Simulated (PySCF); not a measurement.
One of the candidates below gave these computed data.

All candidates are C4H6F2O2.

| technique | computed result |
| --- | --- |
| UV, first state | lowest singlet excitation: 8.34 eV (149 nm, f = 0.007) [TDDFT CAM-B3LYP/def2-SVPD] |
| UV, strongest line | among the 6 lowest singlet transitions: S4 at 9.02 eV (137 nm, f = 0.046) [TDDFT CAM-B3LYP/def2-SVPD] |
| Polarisability | 56.5 au [CAM-B3LYP/def2-SVPD] |
| Rotational structure | rotational constants A, B, C: 3.791, 1.490, 1.227 GHz [PBE0-D3(BJ)/def2-SVP] |
| Dipole | 2.83 D [CAM-B3LYP/def2-SVPD] |

Electronic properties: PySCF, gas phase, density fitting. Levels stand in brackets. Isolated species at its PBE0-D3(BJ)/def2-SVP geometry (one conformer only).

Question: Which candidate is it?
A. `C[C@@]1(OC(F)F)CO1`
B. `F[C@@H]1C[C@H](F)OCO1`
C. `FC[C@@H]1OC[C@H](F)O1`

Answer: A. It is `C[C@@]1(OC(F)F)CO1`. Numbering: `[CH3:1][C@@:2]1([O:3][CH:4]([F:5])[F:6])[CH2:7][O:8]1`. Its formula, C4H6F2O2, gives 1 degree of unsaturation: 1 ring and 0 π bonds in the structure found. The optimised geometry has point group C1 and is an asymmetric top.

The others, at the same levels:
- `F[C@@H]1C[C@H](F)OCO1` fails: its computed lowest singlet excitation is 8.11 eV (153 nm, f = 0.001) (against 8.34 eV), static isotropic polarisability is 54.5 au (against 56.5 au) and rotational constant A is 2.921 GHz (against 3.791 GHz).
- `FC[C@@H]1OC[C@H](F)O1` fails: its computed lowest singlet excitation is 7.67 eV (162 nm, f = 0.005) (against 8.34 eV), rotational constant A is 3.598 GHz (against 3.791 GHz) and smallest rotational constant is 1.378 GHz (against 1.227 GHz).

Each candidate is one conformer, not necessarily the lowest. The conformers computed, where there is a choice (atom-mapped SMILES and torsion angles):
- `[CH3:1][C@@:2]1([O:3][CH:4]([F:5])[F:6])[CH2:7][O:8]1`: C1–C2–O3–C4 -82°, C2–O3–C4–F5 -161°

The conformers of `F[C@@H]1C[C@H](F)OCO1` and `FC[C@@H]1OC[C@H](F)O1` aren't listed.

Wall-clock times with 14 atoms in the input: TDDFT CAM-B3LYP/def2-SVPD (3 runs), 43 to 66 s each; PBE0-D3(BJ)/def2-SVP geometry optimisation (3 runs), 47 s to 2.1 min each. They ran on one thread of Arm Neoverse V2 (where recorded). Each time covers all that its run computed. Some hosts were shared with other jobs.
